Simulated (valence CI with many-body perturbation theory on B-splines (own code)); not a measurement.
**How close is CI+MBPT for W IV?**

Calculated by configuration interaction combined with many-body perturbation theory (CI+MBPT): three valence electrons over a frozen Dirac-Fock core [Xe] 4f14, radial functions for each j: 7 s, 7 p, 8 d, 6 f, 4 g, 1 h, with the one-electron correlation potential Σ1, the two-electron term Σ2, the three-electron term Σ3, Breit, model QED; selected CI, second order for the rest, scaled by the run's own slope (own B-spline code, finite nucleus).

Set against measurement, 56 firmly paired levels are off by 1218 cm⁻¹ on average, the worst by 2923. With 13 doubtful pairs counted in, the figures over all 69 are 1232 and 2923. The measured levels come from a selection out of J. Phys. B 45, 035001 (2012). Levels without a partner in it may be off by more, other configurations by 1,000 to 8,000 cm⁻¹.

Measured levels: measured levels as listed in J. Phys. B 45, 035001 (2012). Pairs share parity and J. Those of the first table are chosen by configuration, term and nearness in energy, which favours small differences. The measured values were transcribed from the pages of the source, so a misread entry can't be ruled out. Energies in cm⁻¹ above the measured ground level. The last column marks doubtful pairs: "other name" where the computed level leads with another configuration or term.

Names give the largest LS component (configuration and term), which can be under half, so a name can repeat, a term be missing and a line seem to break the LS rules; names also repeat where a configuration has a term twice. Letters in brackets count levels of one name in rising energy.

```
    Computed label  Label in the source  Measured  Computed  Difference       Doubt
        5d3 4F_3/2               5d3 4F         0       0.0           0            
        5d3 4F_5/2               5d3 4F    3537.5    3442.8         -95            
        5d3 4F_7/2               5d3 4F    6744.6    6656.4         -88            
        5d3 4F_9/2               5d3 4F    9256.4    9253.4          -3            
    5d3 4P_3/2 [a]               5d3 4P   10220.6   10771.8        +551            
        5d3 4P_1/2               5d3 4P   11772.9   12288.2        +515            
        5d3 2G_7/2               5d3 2G   15260.9   15520.4        +259            
        5d3 2H_9/2               5d3 2H   16204.9   16362.6        +158            
        5d3 4P_5/2               5d3 4P   17189.9   17616.5        +427            
        5d3 2P_1/2               5d3 2P   18364.8   18903.5        +539            
    5d3 4P_3/2 [b]               5d3 2D   18519.0   19019.3        +500  other name
       5d3 2H_11/2               5d3 2H   22223.1   22436.5        +213            
    5d3 2D_5/2 [a]               5d3 2D   22766.4   23437.1        +671            
        5d3 2G_9/2               5d3 2G   24096.0   24287.1        +191            
        5d3 2P_3/2               5d3 2P   25167.8   25778.5        +611            
        5d3 2F_5/2               5d3 2F   27937.6   28841.2        +904            
        5d3 2F_7/2               5d3 2F   28412.1   29261.1        +849            
     5d2 6s 4F_3/2            5d2 6s 4F   32692.4   34088.6       +1396            
     5d2 6s 4F_5/2            5d2 6s 4F   35093.8   36476.6       +1383            
     5d2 6s 4F_7/2            5d2 6s 4F   39029.7   40375.2       +1345            
     5d2 6s 4F_9/2            5d2 6s 4F   43224.4   44584.2       +1360            
    5d3 2D_5/2 [b]               5d3 2D   43286.6   44731.7       +1445            
        5d3 2D_3/2               5d3 2D   43741.5   45214.4       +1473            
     5d2 6s 4P_1/2            5d2 6s 4P   45516.9   47488.7       +1972            
     5d2 6s 4P_3/2            5d2 6s 4P   47679.6   49594.9       +1915            
     5d2 6s 4P_5/2            5d2 6s 2F   49337.0   51067.3       +1730  other name
     5d2 6s 2D_3/2            5d2 6s 2D   51860.4   53846.4       +1986            
     5d2 6s 2F_7/2            5d2 6s 2F   52828.2   54494.3       +1666            
     5d2 6s 2D_5/2            5d2 6s 2D   56415.5   58314.6       +1899            
     5d2 6s 2G_9/2            5d2 6s 2G   57050.1   58904.9       +1855            
     5d2 6s 2G_7/2            5d2 6s 2G   58372.5   60144.7       +1772            
     5d2 6s 2P_1/2            5d2 6s 2P   59628.2   61845.1       +2217            
     5d2 6s 2P_3/2            5d2 6s 2P   64681.0   66835.5       +2155            
     5d2 6s 2S_1/2            5d2 6s 2S   77607.9   80531.0       +2923            
    5d2 6p 4G°_5/2       5d2(3F) 6p 4G°   85290.0   86567.7       +1278            
     5d 6s2 2D_3/2            5d 6s2 2D   87172.2   89828.2       +2656            
    5d2 6p 4F°_3/2       5d2(3F) 6p 4F°   89893.1   90954.3       +1061            
    5d2 6p 4G°_7/2       5d2(3F) 6p 4G°   92845.7   94020.4       +1175            
5d2 6p 4F°_5/2 [a]       5d2(3F) 6p 4F°   94525.3   95603.6       +1078            
     5d 6s2 2D_5/2            5d 6s2 2D   94725.1   97355.6       +2631            
5d2 6p 4D°_1/2 [a]       5d2(3P) 6p 4D°   98463.7   99778.7       +1315            
5d2 6p 4G°_9/2 [a]       5d2(3F) 6p 4G°   99028.3  100190.1       +1162            
    5d2 6p 4F°_7/2       5d2(3F) 6p 4F°  100322.4  101377.6       +1055            
    5d2 6p 2S°_1/2       5d2(3P) 6p 2S°  101275.4  102575.1       +1300            
5d2 6p 2F°_7/2 [a]       5d2(3F) 6p 2F°  102867.6  103792.8        +925            
5d2 6p 4D°_5/2 [a]       5d2(3F) 6p 4D°  103216.5  104298.7       +1082            
5d2 6p 4D°_1/2 [b]       5d2(3F) 6p 4D°  103682.4  105244.3       +1562            
5d2 6p 4D°_3/2 [b]       5d2(3P) 6p 4D°  103952.5  105296.6       +1344            
5d2 6p 2G°_7/2 [a]       5d2(3F) 6p 2G°  106730.4  107743.6       +1013            
5d2 6p 2F°_5/2 [a]       5d2(3F) 6p 2F°  106754.4  107883.6       +1129            
5d2 6p 4D°_3/2 [c]       5d2(3F) 6p 4D°  108922.3  110249.1       +1327            
   5d2 6p 4G°_11/2       5d2(3F) 6p 4G°  109190.3  110279.7       +1089            
    5d2 6p 4S°_3/2       5d2(3P) 6p 4S°  109882.3  111256.8       +1374            
    5d2 6p 2H°_9/2       5d2(1G) 6p 2H°  110252.8  111508.7       +1256            
5d2 6p 2F°_5/2 [b]       5d2(1D) 6p 2F°  110658.5  111819.8       +1161            
5d2 6p 2G°_7/2 [b]       5d2(3F) 6p 4D°  111515.2  112516.6       +1001  other name
5d2 6p 2P°_1/2 [a]       5d2(3P) 6p 4P°  112861.2  114324.2       +1463  other name
    5d2 6p 4P°_3/2       5d2(3P) 6p 4P°  113533.1  115169.6       +1637            
5d2 6p 4D°_5/2 [b]       5d2(3F) 6p 2D°  113621.0  114963.7       +1343  other name
5d2 6p 2G°_9/2 [a]       5d2(3F) 6p 2G°  115422.9  116316.8        +894            
    5d2 6p 4D°_7/2       5d2(3P) 6p 4D°  116110.4  117514.5       +1404            
5d2 6p 2D°_3/2 [b]       5d2(1D) 6p 2P°  116421.9  117903.1       +1481  other name
5d2 6p 2P°_1/2 [b]       5d2(1D) 6p 2P°  117725.2  119179.8       +1455
```

That pairing leaves over the measured levels of the next table. Their partners were chosen among the remaining computed levels of the same J and parity, by name and nearness together. Weight is the share of the computed level that has the source's configuration and term, or its configuration where the label shows no term; it is summed over the four largest components and can fall short. A dash means that none of the four has the name. "By name" means that the computed level leads with the source's configuration and term.

| Label in the source | J | Measured | Computed label | Computed | Difference | Weight % | Pairing |
| --- | --- | --- | --- | --- | --- | --- | --- |
| 5d2 6s 4P | 5/2 | 46087.6 | 5d2 6s 2F_5/2 | 47853.5 | +1766 | 22 | by weight and nearness; doubtful: the computed level leads with another term |
| 5d2(3P) 6p 4D° | 5/2 | 98691.8 | 5d2 6p 4F°_5/2 [b] | 99857.3 | +1166 | – | by nearness; doubtful: the computed level leads with another term |
| 5d2(1D) 6p 2D° | 3/2 | 99867.2 | 5d2 6p 4D°_3/2 [a] | 101683.2 | +1816 | 11 | by weight and nearness; doubtful: the computed level leads with another term; another computed level of its J and parity would differ by only +1232 |
| 5d2(3F) 6p 2D° | 3/2 | 100449.9 | 5d2 6p 2D°_3/2 [a] | 101099.0 | +649 | 50 | by name; doubtful: several other levels of its configuration are doubtful pairs |
| 5d2(3F) 6p 4F° | 9/2 | 105263.4 | 5d2 6p 4G°_9/2 [b] | 106323.5 | +1060 | 23 | by weight and nearness; doubtful: the computed level leads with another term |
| 5d2(1G) 6p 2G° | 7/2 | 108872.0 | 5d2 6p 2F°_7/2 [b] | 110138.4 | +1266 | – | by nearness; doubtful: the computed level leads with another term |
| 5d2(3P) 6p 4P° | 5/2 | 115317.7 | 5d2 6p 2D°_5/2 [a] | 116912.9 | +1595 | 24 | by weight and nearness; doubtful: the computed level leads with another term; another computed level, with 34 % of this name, would differ by +9487 |

Over the 56 firmly paired excited levels the mean absolute difference is 1218 cm⁻¹, the median 1267 and the largest 2923. With the 13 doubtful pairs counted in, the figures over all 69 excited levels of both tables are 1232, 1278 and 2923. The comparison draws on a selection of the measured levels: 70 of the 239 computed ones have a partner in it, and others may be off by more.

Timing: the run behind this took 2.8 min of wall time on one thread of Intel Xeon at 2.3 GHz. The host was shared with other jobs.
